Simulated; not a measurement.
Reaction (formal exchange of groups at a C–N bond): `O=CNCF` + `N[SiH](S)Cl` → `N[Si](S)(Cl)C=O` + `NCF`

Computed with an electronic-structure code on PBE0-D4/def2-TZVP structures; ΔE is electronic, products minus reactants. CBS: MP2 limit from def2 TZ/QZ plus the TZ coupled-cluster correction, frozen cores. DFT in def2-TZVPP. B3LYP here is the variant with VWN-RPA as its local correlation; programs differ in this. Each species was taken in one conformer, which may not be the lowest.

| level | ΔE (kJ/mol) |
| --- | --- |
| r2SCAN-D4 | 65.4 |
| B3LYP | 63.2 |
| SCS-MP2/def2-QZVPP | 55.3 |
| MP2/CBS(def2) | 56.5 |

Task: What does CCSD(T)/CBS give? (An estimate is asked.)

Result: The calculation gave: +52.8 kJ/mol. The listed levels differ from it by 12.6, 10.4, 2.5, 3.7 kJ/mol.

Largest T1 diagnostic among the species: 0.014.

The D4 term adds −4.9 kJ/mol with B3LYP and −3.0 kJ/mol with PBE0; it sums over pairs of atoms, weighted by their polarisabilities, and B3LYP, whose exchange is more repulsive, gets the larger term. In def2-TZVPP, CCSD(T) changes the Hartree–Fock value by −13.5 kJ/mol (the triples alone add −0.6 kJ/mol) and MP2 changes it by −9.9 kJ/mol.

CCSD(T)/CBS has its own doubt, a few kJ/mol and more with outer-core shells, so smaller differences from it don't rank the levels.

Wall-clock times of runs on species here (7 to 10 atoms): PBE0-D4/def2-TZVPP single point (4 runs), 1.1 to 7.5 s each on 2 to 4 threads; PBE0-D4/def2-TZVP vibrational analysis (3 runs), 32 s to 2 min each on 2 threads. They ran on various AMD EPYC and Arm Neoverse processors. The hosts were shared with other jobs. The program was a development build.
